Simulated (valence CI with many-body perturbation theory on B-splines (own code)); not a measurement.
E1 transitions of Fl³²⁺

Method: configuration interaction combined with many-body perturbation theory (CI+MBPT): four valence electrons over a frozen Dirac-Fock core [Xe] 4f14 5d10, radial functions for each j: 8 s, 8 p, 9 d, 9 f, 6 g, 3 h, 2 i, with the one-electron correlation potential Σ1 (screened to all orders), the two-electron term Σ2, the three-electron term Σ3, Breit, model QED; selected single and double excitations, second order for the rest (own B-spline code, finite nucleus).

No measured spectrum was set against this ion. As an estimate, large intervals hold to a few tenths of a per cent, small ones and those within an open d or f shell to about a per cent. Core correlation moves these levels by up to 15000 cm⁻¹, and in measured spectra 5 to 20 % of such shifts remained as error; rates that hang on mixing are uncertain with them. The start configuration was taken from a lighter ion of the sequence.

Lines 101 to 141 of 141 in falling wavelength, among levels below 211800 cm⁻¹, chosen from the strongest by gf and those to the six lowest levels. Wavelengths and rates use the calculated energies. Electric multipoles are in the length gauge, E1 and E2 with the static RPA response of the core. Weak lines are less certain than strong ones. Lines between different terms over intervals too small for the method are left out, as are lines whose strength nearly cancels. The highest levels of a list are the least certain.

Levels are named by their leading jj configuration (3d3/2^4 stands for four electrons in 3d with j = 3/2), which in mixed levels can hold well under half, so a name can repeat and another be missing. Letters in brackets count levels of one name in rising energy.

```csv
λ vac (nm),Upper,Lower,A (s⁻¹),log gf,Branch %
113.1,(5f5/2^2 5f7/2^2) J=4 [d],(5f5/2^3 6s) J=4,1.85e+03,-5.49,11.1
109.9,(5f5/2^2 5f7/2 6s) J=4,(5f5/2^3 5f7/2) J=5 [b],2.54e+04,-4.38,25.0
108.3,(5f5/2^2 5f7/2^2) J=5 [c],(5f5/2^3 6s) J=4,4.60e+03,-5.05,26.5
106.6,(5f5/2^2 5f7/2 6s) J=6,(5f5/2^3 5f7/2) J=7,1.01e+03,-5.65,7.7
102.8,(5f5/2^2 5f7/2 6s) J=5 [b],(5f5/2^3 5f7/2) J=5 [b],8.71e+03,-4.82,8.3
101.4,(5f5/2^2 5f7/2^2) J=4 [e],(5f5/2^3 6s) J=4,6.33e+03,-5.06,23.3
101.2,(5f5/2^2 5f7/2^2) J=3 [c],(5f5/2^3 6s) J=4,1.48e+03,-5.80,13.7
100.7,(5f5/2^2 5f7/2^2) J=3 [d],(5f5/2^3 6s) J=4,1.58e+03,-5.77,13.6
100.0,(5f5/2^2 5f7/2 6s) J=5 [a],(5f5/2^3 5f7/2) J=6 [a],5.04e+03,-5.08,16.6
96.15,(5f5/2^2 5f7/2 6s) J=2,(5f5/2^3 5f7/2) J=2 [b],6.84e+03,-5.32,5.7
95.38,(5f5/2^3 6s) J=4,(5f5/2^4) J=4,1.36e+04,-4.78,99.5
95.31,(5f5/2^2 5f7/2 6s) J=3,(5f5/2^3 5f7/2) J=2 [b],3.96e+03,-5.42,1.6
93.21,(5f5/2^2 5f7/2 6s) J=5 [a],(5f5/2^3 5f7/2) J=4 [a],1.46e+03,-5.68,4.8
91.47,(5f5/2^2 5f7/2 6s) J=4,(5f5/2^3 5f7/2) J=3 [a],4.37e+03,-5.31,4.3
90.57,(5f5/2^2 5f7/2 6s) J=2,(5f5/2^3 5f7/2) J=3 [b],4.79e+04,-4.53,40.2
89.83,(5f5/2^2 5f7/2 6s) J=3,(5f5/2^3 5f7/2) J=3 [b],4.71e+04,-4.40,18.8
88.66,(5f5/2^2 5f7/2 6s) J=2,(5f5/2^3 5f7/2) J=2 [a],2.89e+04,-4.77,24.2
87.99,(5f5/2^2 5f7/2 6s) J=2,(5f5/2^3 5f7/2) J=3 [a],1.98e+04,-4.94,16.6
87.30,(5f5/2^2 5f7/2 6s) J=3,(5f5/2^3 5f7/2) J=3 [a],1.69e+03,-5.87,0.7
87.00,(5f5/2^3 6s) J=1,(5f5/2^4) J=2,3.59e+05,-3.91,98.1
84.84,(5f5/2^3 6s) J=5,(5f5/2^4) J=4,3.44e+03,-5.39,87.7
84.43,(5f5/2^2 5f7/2 6s) J=6,(5f5/2^3 5f7/2) J=5 [a],7.98e+00,-7.96,0.1
83.74,(5f5/2^2 5f7/2 6s) J=7,(5f5/2^3 5f7/2) J=7,4.80e+03,-5.12,19.5
83.20,(5f5/2^2 5f7/2 6s) J=4,(5f5/2^3 5f7/2) J=4 [a],5.56e+03,-5.28,5.5
83.20,(5f5/2^2 5f7/2 6s) J=5 [a],(5f5/2^3 5f7/2) J=5 [a],2.93e+02,-6.48,1.0
83.10,(5f5/2^3 6s) J=2 [a],(5f5/2^4) J=2,3.00e+05,-3.81,98.7
82.77,(5f5/2^2 5f7/2 6s) J=2,(5f5/2^3 5f7/2) J=1 [a],6.87e+01,-7.45,0.1
80.75,(5f5/2^2 5f7/2 6s) J=7,(5f5/2^3 5f7/2) J=6 [a],1.60e+04,-4.63,65.0
79.74,(5f5/2^2 5f7/2 6s) J=3,(5f5/2^3 5f7/2) J=4 [a],2.62e+04,-4.76,10.4
79.07,(5f5/2^2 5f7/2 6s) J=5 [b],(5f5/2^3 5f7/2) J=4 [a],1.47e+04,-4.82,14.0
75.56,(5f5/2^3 6s) J=2 [b],(5f5/2^4) J=2,2.21e+04,-5.02,73.7
75.14,(5f5/2^2 5f7/2 6s) J=4,(5f5/2^3 5f7/2) J=5 [a],8.54e+03,-5.19,8.4
71.75,(5f5/2^2 5f7/2 6s) J=5 [b],(5f5/2^3 5f7/2) J=5 [a],1.31e+03,-5.95,1.2
71.28,(5f5/2^3 6s) J=3,(5f5/2^4) J=2,1.52e+05,-4.09,97.5
61.99,(5f5/2^3 6s) J=3,(5f5/2^4) J=4,1.94e+01,-8.11,0.0
55.53,(5f5/2^2 5f7/2 6s) J=2,(5f5/2^4) J=2,1.28e+03,-6.53,1.1
55.25,(5f5/2^2 5f7/2 6s) J=3,(5f5/2^4) J=2,1.14e+04,-5.44,4.6
54.38,(5f5/2^2 5f7/2 6s) J=5 [a],(5f5/2^4) J=4,6.09e+03,-5.53,20.1
50.82,(5f5/2^2 5f7/2 6s) J=4,(5f5/2^4) J=4,4.46e+04,-4.81,44.0
49.50,(5f5/2^2 5f7/2 6s) J=3,(5f5/2^4) J=4,1.41e+05,-4.44,56.1
49.24,(5f5/2^2 5f7/2 6s) J=5 [b],(5f5/2^4) J=4,5.30e+04,-4.67,50.5
```

The run behind this took 7.2 min of wall time on one thread of Arm Neoverse V1. The host was shared with other jobs.
